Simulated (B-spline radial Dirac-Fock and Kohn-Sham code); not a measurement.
**Photoelectron lines of Sg at 60 eV**

System: the free seaborgium atom in the configuration [Rn] 5f14 6d4 7s2 (predicted ground configuration).

Method: the independent-particle Dirac-Slater model, thresholds from Dirac-Fock. Computed with an atomic code on a B-spline grid. The asymmetry parameter β is from the dipole term alone. Kinetic energies are from the vacuum level. Open shells are spread statistically over j, without multiplet splitting.

The last column is dσ/dΩ = σ/(4π) · [1 + β P₂(cos θ)] at θ = 0° from the polarisation vector of linearly polarised light.

```
subshell  electrons  binding (eV)  kinetic (eV)  σ (kb)      β  dσ/dΩ (kb/sr)
   5f5/2          6         36.54         23.46    1290   1.50            257
   5f7/2          8         32.93         27.07    2480   1.15            423
   6p3/2          4         40.82         19.18    2720   1.94            637
   6d3/2        1.6          6.96         53.04     807   1.01            129
   6d5/2        2.4          5.86         54.14     884   1.42            170
      7s          2          8.15         51.85    66.5  -0.66           1.77
```

Branching ratios of the spin-orbit partners (statistical value in brackets): 5f 1.92 (1.33), 6d 1.10 (1.50).

At such low photon energies correlation between channels can change these cross sections by tens of per cent.
